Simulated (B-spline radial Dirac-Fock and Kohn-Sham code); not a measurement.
Level of theory: multi-electron Dirac-Fock with separately optimised hole states, Breit and Lamb-shift corrections added in first order; a B-spline atomic structure program. Free neutral atoms.

Q: Order these X-ray lines by photon energy, lowest first.
A. Er Lγ2
B. Fm Lβ15
C. Re Lβ1
D. Np Lβ2
E. Ra Lβ7
F. Ho Lβ7

A: F (8013.7 eV), A (9387.0 eV), C (10008.8 eV), E (15187.1 eV), D (16834.5 eV), B (19795.0 eV).

Values without a named source are computed, but for edge energies of neutral atoms, which are taken from tables.
